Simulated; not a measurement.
fac-Cr(maa)3 (C₁₅H₂₁CrO₉). The state is a quartet with charge 0. Geometry PBE-D4/def2-SVP; atoms count from 1.

```xyz
46

Cr    0.061    0.335    0.009
O    -1.215    1.720   -0.446
C    -1.953    1.794   -1.501
C    -2.808    3.037   -1.582
C    -2.006    0.840   -2.526
C    -1.227   -0.347   -2.509
O    -1.403   -1.160   -3.573
C    -0.627   -2.360   -3.589
O    -0.406   -0.712   -1.615
H    -3.449    3.101   -0.679
H    -2.151    3.931   -1.568
H    -3.442    3.061   -2.487
H    -2.668    0.994   -3.387
H    -0.887   -2.876   -4.531
H    -0.867   -3.006   -2.720
H     0.460   -2.136   -3.561
O     0.573    1.306    1.605
C     0.017    1.258    2.768
C     0.628    2.184    3.793
C    -1.067    0.443    3.119
C    -1.687   -0.444    2.200
O    -2.716   -1.159    2.703
C    -3.367   -2.056    1.801
O    -1.377   -0.629    0.985
H     1.712    1.964    3.888
H     0.548    3.230    3.432
H     0.147    2.101    4.784
H    -1.472    0.475    4.137
H    -4.172   -2.540    2.383
H    -2.661   -2.820    1.415
H    -3.794   -1.513    0.933
O     1.438    1.244   -1.007
C     2.680    0.914   -1.117
C     3.510    1.871   -1.940
C     3.276   -0.218   -0.546
C     2.549   -1.155    0.235
O     3.276   -2.192    0.703
C     2.574   -3.148    1.501
O     1.317   -1.116    0.526
H     3.069    1.961   -2.954
H     3.464    2.881   -1.483
H     4.566    1.555   -2.025
H     4.345   -0.411   -0.696
H     3.326   -3.901    1.801
H     1.758   -3.630    0.925
H     2.127   -2.672    2.398
```

Single mean-field runs in def2-TZVP are fitted with def2-universal-jkfit.

(1) Estimate the Mulliken populations of the heavy atoms from the PBE0/def2-TZVP orbitals of the program.

(2) Where does the spin sit?

(3) And the Mayer bond orders between heavy atoms (over 0.3)?

## Answers

(1) 
```json
{"atom": "Cr1", "charge (e)": "0.43", "spin (α − β)": "3.15", "d electrons": "4.38"}
{"atom": "O2", "charge (e)": "-0.38", "spin (α − β)": "-0.04", "d electrons": "–"}
{"atom": "C3", "charge (e)": "0.46", "spin (α − β)": "0.01", "d electrons": "–"}
{"atom": "C4", "charge (e)": "-0.39", "spin (α − β)": "0.00", "d electrons": "–"}
{"atom": "C5", "charge (e)": "-0.48", "spin (α − β)": "0.01", "d electrons": "–"}
{"atom": "C6", "charge (e)": "0.51", "spin (α − β)": "0.01", "d electrons": "–"}
{"atom": "O7", "charge (e)": "-0.22", "spin (α − β)": "0.00", "d electrons": "–"}
{"atom": "C8", "charge (e)": "-0.24", "spin (α − β)": "0.00", "d electrons": "–"}
{"atom": "O9", "charge (e)": "-0.38", "spin (α − β)": "-0.04", "d electrons": "–"}
{"atom": "O17", "charge (e)": "-0.38", "spin (α − β)": "-0.04", "d electrons": "–"}
{"atom": "C18", "charge (e)": "0.46", "spin (α − β)": "0.01", "d electrons": "–"}
{"atom": "C19", "charge (e)": "-0.39", "spin (α − β)": "0.00", "d electrons": "–"}
{"atom": "C20", "charge (e)": "-0.48", "spin (α − β)": "0.01", "d electrons": "–"}
{"atom": "C21", "charge (e)": "0.51", "spin (α − β)": "0.01", "d electrons": "–"}
{"atom": "O22", "charge (e)": "-0.22", "spin (α − β)": "0.00", "d electrons": "–"}
{"atom": "C23", "charge (e)": "-0.24", "spin (α − β)": "0.00", "d electrons": "–"}
{"atom": "O24", "charge (e)": "-0.38", "spin (α − β)": "-0.04", "d electrons": "–"}
{"atom": "O32", "charge (e)": "-0.38", "spin (α − β)": "-0.04", "d electrons": "–"}
{"atom": "C33", "charge (e)": "0.46", "spin (α − β)": "0.01", "d electrons": "–"}
{"atom": "C34", "charge (e)": "-0.39", "spin (α − β)": "0.00", "d electrons": "–"}
{"atom": "C35", "charge (e)": "-0.48", "spin (α − β)": "0.01", "d electrons": "–"}
{"atom": "C36", "charge (e)": "0.51", "spin (α − β)": "0.01", "d electrons": "–"}
{"atom": "O37", "charge (e)": "-0.22", "spin (α − β)": "0.00", "d electrons": "–"}
{"atom": "C38", "charge (e)": "-0.24", "spin (α − β)": "0.00", "d electrons": "–"}
{"atom": "O39", "charge (e)": "-0.38", "spin (α − β)": "-0.04", "d electrons": "–"}
```
Mulliken values depend strongly on the basis.

(2) Summed by element: Cr 3.15, O -0.22, C 0.07, H 0.00, of 3 unpaired in all. Largest on single atoms: Cr1 3.15, O17 -0.04, O32 -0.04.

(3) Cr1–O2 0.70 (1.94 Å); Cr1–O9 0.56 (1.99 Å); Cr1–O17 0.70 (1.94 Å); Cr1–O24 0.56 (1.99 Å); Cr1–O32 0.70 (1.94 Å); Cr1–O39 0.56 (1.99 Å); O2–C3 1.29 (1.29 Å); C3–C4 0.98 (1.51 Å); C3–C5 1.41 (1.40 Å); C5–C6 1.30 (1.42 Å); C6–O7 1.22 (1.35 Å); C6–O9 1.40 (1.27 Å); O7–C8 0.92 (1.43 Å); O17–C18 1.29 (1.29 Å); C18–C19 0.98 (1.51 Å); C18–C20 1.41 (1.40 Å); C20–C21 1.30 (1.42 Å); C21–O22 1.22 (1.35 Å); C21–O24 1.40 (1.27 Å); O22–C23 0.92 (1.43 Å); O32–C33 1.29 (1.29 Å); C33–C34 0.98 (1.51 Å); C33–C35 1.41 (1.40 Å); C35–C36 1.30 (1.42 Å); C36–O37 1.22 (1.35 Å); C36–O39 1.40 (1.27 Å); O37–C38 0.92 (1.43 Å).
